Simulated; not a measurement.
Valence configurations of Pa II (all share [Rn]). All-electron calculation, scalar-relativistic Kohn-Sham, r2SCAN, spin-polarised, spherical densities, finite nucleus; open shells are filled with parallel spins first (spin-orbit coupling, left out, can overturn this in heavy ions); meta-GGA in the generalised Kohn-Sham scheme; Fermi nuclear charge, rms radius 5.6995 fm. Program: a radial shooting solver on a logarithmic mesh with Libxc functionals. Order these by energy: 5f1 6d2 7p1; 6d2 7p2; 5f2 7s2; 5f2 7p2; 5f1.5 6d0.5 7s2; 5f1 7s2 7p1; 5f2 6d2; 5f3 7p1; 5f2 6d1 7s1; 5f4.

Answer. From the lowest, in eV above it: 5f2 6d1 7s1 0.000; 5f2 7s2 0.009; 5f1.5 6d0.5 7s2 0.784; 5f2 6d2 1.314; 5f4 3.938; 5f3 7p1 4.074; 5f1 6d2 7p1 5.580; 5f1 7s2 7p1 6.184; 5f2 7p2 7.108; 6d2 7p2 13.799. NIST lists [Rn] 5f2 7s2 as the ground configuration; this level of theory puts 5f2 6d1 7s1 lower, by 0.009 eV. The energies are those of spherical high-spin densities, not of single terms.

Cost: 10 timed runs behind this took 0.33 to 0.41 s of wall time each (median 0.38 s), on one thread (processor not recorded).
